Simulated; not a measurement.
Q: Sg IV, 103 electrons, occupied as [Rn] 5f13 6d4 (not the ground configuration). All-electron calculation, non-relativistic Kohn-Sham, PBE, spin-polarised, spherical densities, point nucleus; open shells are filled with parallel spins first (spin-orbit coupling, left out, can overturn this in heavy ions); relativity is left out, which matters for an element this heavy. Program: a radial shooting solver on a logarithmic mesh with Libxc functionals. Some entries of the table are withheld. Estimate them.

| orbital | occ. | eigenvalue (eV) | <r^2> (bohr^2) |
|---|---|---|---|
| 1s down | 1 | -134850.1 | 0.0002713 |
| 1s up | 1 | -134850.1 | 0.0002713 |
| 2s up | 1 | -24098.65 | 0.004121 |
| 2s down | 1 | -24098.47 | 0.004121 |
| 2p up | 3 | -23427.52 | 0.003014 |
| 2p down | 3 | -23427.39 | 0.003014 |
| 3s up | 1 | -6388.492 | 0.02430 |
| 3s down | 1 | -6388.148 | 0.02430 |
| 3p up | 3 | -6049.625 | 0.02201 |
| 3p down | 3 | -6049.306 | 0.02201 |
| 3d up | 5 | -5416.217 | 0.01643 |
| 3d down | 5 | -5415.929 | 0.01643 |
| 4s up | 1 | -1761.431 | 0.1039 |
| 4s down | 1 | -1761.237 | 0.1039 |
| 4p up | 3 | -1597.080 | 0.1028 |
| 4p down | 3 | -1596.872 | 0.1028 |
| 4d up | 5 | -1288.560 | 0.09856 |
| 4d down | 5 | -1288.310 | 0.09854 |
| 4f up | 7 | -855.0700 | 0.08565 |
| 4f down | 7 | -854.7463 | 0.08564 |
| 5s up | 1 | -428.4360 | 0.4063 |
| 5s down | 1 | -427.4528 | 0.4062 |
| 5p up | 3 | -358.7622 | 0.4316 |
| 5p down | 3 | -357.7750 | 0.4315 |
| 5d up | 5 | -233.3200 | 0.4992 |
| 5d down | 5 | -232.3091 | 0.4986 |
| 6s up | 1 | -86.5388 | 1.912 |
| 6s down | 1 | -84.1816 | 1.890 |
| 5f up | 7 | -77.7968 | 0.7549 |
| 5f down | 6 | -76.5989 | 0.7472 |
| 6p up | 3 | -65.3356 | 2.305 |
| 6p down | 3 | -62.7266 | 2.282 |
| 6d up | 4 | -33.2957 | (1) |
| 6d down | 0 | -30.4331 | (2) |

A: 
(1) 6d up <r^2> (bohr^2): 3.918
(2) 6d down <r^2> (bohr^2): 3.994

Timing: the calculation behind this took 0.3 s on one thread (processor not recorded).
